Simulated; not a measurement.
The same ligand exchange along the group B, Al, Ga.

Isolated molecules relaxed with PBE0-D4/def2-TZVP; ΔE leaves out vibrations. CBS: MP2 limit from def2 TZ/QZ plus the TZ coupled-cluster correction, frozen cores. This one scheme is used for every species. Functionals use def2-TZVPP. B3LYP here is the variant with VWN-RPA as its local correlation; programs differ in this. def2 core potentials past Kr. For Ga, Te outer-core shells are correlated without core-valence functions, which leaves a few kJ/mol of doubt a bond. Scalar relativity is left out up to krypton. One conformer a species, not always the lowest. Close contacts that the SMILES don't draw, and that count in the energies: S···Ga 2.84 Å in `[CH3][GaH][SiH2]S`.

```json
{"reaction": "`CB[SiH2]S` + H₂Te → `S[SiH2][TeH]` + `BC`", "CCSD(T)/CBS(def2) (kJ/mol)": "?"}
{"reaction": "`[CH3][AlH][SiH2]S` + H₂Te → `S[SiH2][TeH]` + `[CH3][AlH2]`", "CCSD(T)/CBS(def2) (kJ/mol)": "-57"}
{"reaction": "`[CH3][GaH][SiH2]S` + H₂Te → `S[SiH2][TeH]` + `[CH3][GaH2]`", "CCSD(T)/CBS(def2) (kJ/mol)": "-46"}
```

Q: Fill in the missing values. (An estimate is asked.)

A: the program gave: `CB[SiH2]S` + H₂Te → `S[SiH2][TeH]` + `BC`: -77.8 kJ/mol.

Largest T1 diagnostic: 0.013, for `[CH3][GaH][SiH2]S`.

Wall times of runs on species here (3 to 11 atoms): PBE0-D4/def2-TZVPP single point (8 runs), 0.25 to 3.6 s each; CCSD(T)/def2-TZVPP single point (8 runs), 0.75 s to 6 min each. They ran on 2 to 4 threads of Arm Neoverse V1 or Arm Neoverse V2 (where recorded). Some hosts were shared with other jobs. The program was a development build.
